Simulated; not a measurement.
Compare A (`C[SiH](O)O[SiH3]`) with its isomer B (`OC[SiH2]O[SiH3]`).

Computed with an electronic-structure code on PBE0-D4/def2-TZVP structures; ΔE is electronic, products minus reactants. CBS: MP2 limit from def2 TZ/QZ plus the TZ coupled-cluster correction, frozen cores. Functionals use def2-TZVPP. B3LYP here is the variant with VWN-RPA as its local correlation; programs differ in this. One conformer a species, not always the lowest.

A:

```xyz
13

C    -0.0711    1.4681    1.2408
Si    0.4665   -0.2685    0.9047
O     2.0344   -0.1804    0.4186
O    -0.4684   -0.9610   -0.2469
Si   -0.9536   -0.8670   -1.8042
H     0.5340    1.9111    2.0351
H    -1.1185    1.4979    1.5496
H     0.0401    2.0861    0.3460
H     0.3455   -1.1528    2.0913
H     2.5171   -1.0009    0.3121
H    -1.1574    0.5507   -2.2072
H    -2.2333   -1.6051   -1.9423
H     0.0649   -1.4781   -2.6975
```

B:

```xyz
13

O     0.515   -1.276   -1.057
C     1.058   -1.203    0.255
Si    1.028    0.615    0.737
O    -0.493    1.187    0.560
Si   -1.806    1.047   -0.412
H     0.415   -2.197   -1.309
H     0.460   -1.779    0.974
H     2.086   -1.593    0.298
H     1.959    1.384   -0.128
H     1.432    0.757    2.160
H    -1.442    1.261   -1.835
H    -2.777    2.088    0.010
H    -2.434   -0.290   -0.253
```

(1) Which is lower in electronic energy at CCSD(T)/CBS, and by how much? (Best estimate.)

(2) Give E(B) − E(A) in kJ/mol with MP2/def2-TZVPP, B2PLYP, PBE-D4, r2SCAN-D4, PBE0-D4, B3LYP-D4, ωB97M-V. (Best estimate.)

Largest T1 diagnostic: 0.011.

## Answers

(1) The program gave: A, by 231.6 kJ/mol.

(2) The calculation gave: MP2/def2-TZVPP 237.5, B2PLYP 230.6, PBE-D4 217.6, r2SCAN-D4 232.3, PBE0-D4 223.4, B3LYP-D4 224.4, ωB97M-V 228.0. None reverses the order clearly.

From PBE to PBE0 (25 % exact exchange), in def2-TZVPP and without D4, E(B) − E(A) moves by +5.7 kJ/mol.

Wall times of runs on species here (13 atoms): PBE-D4/def2-TZVPP single point (2 runs), 1.9 to 3 s each on 2 to 4 threads, plus one NVIDIA H100 GPU for one of the runs; CCSD(T)/def2-TZVPP single point (2 runs), 6.5 s to 4.1 min each on 2 to 4 threads, plus one NVIDIA H100 GPU for one of the runs. They ran on AMD EPYC 7R13 or Arm Neoverse V1. The hosts and some GPUs were shared with other jobs. The program was a development build.
